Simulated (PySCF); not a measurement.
AuCl, triplet, geometry from GFN2-xTB (such geometries of metal compounds can be far from the true shape) (the triplet is an excited spin state: AuCl's ground state is a closed-shell singlet) (core potentials on Au).

Input for PySCF:
```python
from pyscf import gto, scf, dft, solvent

mol = gto.M(
    atom='''
Au   -0.000000   -0.000000   -0.493124
Cl    0.000000    0.000000    2.291576
''',
    basis='def2-svp',
    ecp={'Au': 'def2-svp'},
    charge=0,
    spin=2,
    verbose=4,
)

mf = dft.UKS(mol)
mf.xc = 'pbe0'
mf.kernel()
```

What does this run give for the <S^2>, HOMO energy, dipole moment, number of basis functions?


| Item | Value |
|---|---|
| <S^2> | 2.005 |
| HOMO energy | -6.98 eV |
| dipole moment | 1.82 D |
| number of basis functions | 50 |

These values belong to the triplet state on which the SCF converged, not to AuCl's singlet ground state, and it isn't shown to be the lowest triplet.
